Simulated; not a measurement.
Energy profile

The step: CH₆GeOS ([CH3][O][GeH2][SH]) → GeH₂S ([S][GeH2]) + CH₄O ([CH3][OH]) (still joined by a long Ge–O bond); bonds formed: O2–H5; bonds broken: S4–H5; bonds weakened to dative contacts: Ge1–O2 (atoms numbered as in the saddle structure below).

```json
{"atom": "Ge1", "x (Å)": "-0.2023", "y (Å)": "0.3366", "z (Å)": "1.4694"}
{"atom": "O2", "x (Å)": "-0.4497", "y (Å)": "0.3831", "z (Å)": "-0.4371"}
{"atom": "C3", "x (Å)": "0.0342", "y (Å)": "-0.6663", "z (Å)": "-1.2671"}
{"atom": "S4", "x (Å)": "1.0516", "y (Å)": "2.0259", "z (Å)": "1.1210"}
{"atom": "H5", "x (Å)": "0.3304", "y (Å)": "1.3152", "z (Å)": "-0.2338"}
{"atom": "H6", "x (Å)": "-1.6095", "y (Å)": "0.4722", "z (Å)": "2.0719"}
{"atom": "H7", "x (Å)": "0.3891", "y (Å)": "-1.0607", "z (Å)": "1.7431"}
{"atom": "H8", "x (Å)": "-0.5739", "y (Å)": "-1.5601", "z (Å)": "-1.1189"}
{"atom": "H9", "x (Å)": "1.0805", "y (Å)": "-0.8973", "z (Å)": "-1.0415"}
{"atom": "H10", "x (Å)": "-0.0504", "y (Å)": "-0.3484", "z (Å)": "-2.3069"}
```

Electronic energies by CCSD(T) at an estimated basis limit (MP2 extrapolated from triple and quadruple zeta, plus CCSD(T) − MP2 in triple zeta), on PBE0-D4/def2-TZVP structures; CH₆GeOS, singlet; no counterpoise correction. Program: an electronic-structure code. Basis: def2-TZVPP and def2-QZVPP. Cores are frozen in the correlated methods. Filled d shells of the heavier atoms are correlated. The def2 sets are not built for correlating such inner shells, so the correlated values are less sure here. Extrapolation: Hartree–Fock as exp(−7.88 √X), correlation as X^−2.97.

Task: Give the profile in kJ/mol, counted from the start structure. (An estimate is asked for; the value comes from the calculation.)

Result: The calculation gives:
```csv
point,kJ/mol
start structure,0.0
saddle,120.7
end structure,84.0
"separated: GeH₂S (linked as [S][GeH2]; Ge1, S4, H6, H7; singlet) + CH₄O (linked as [CH3][OH]; O2, C3, H5, H8, H9, H10; singlet)",149.7
```

No T1 diagnostic of these runs exceeds 0.018.

For scale, one of the runs: CCSD(T)/def2-TZVPP, 236 basis functions, launched by `dft run in.yaml --threads 8 --pin off --events-out ev --progress --plain --max-ram 19148MiB`. Time: 19 s of wall clock on 8 CPU threads of an Intel Xeon 6975P-C; the host was shared. Peak host memory: 4.8 GiB.
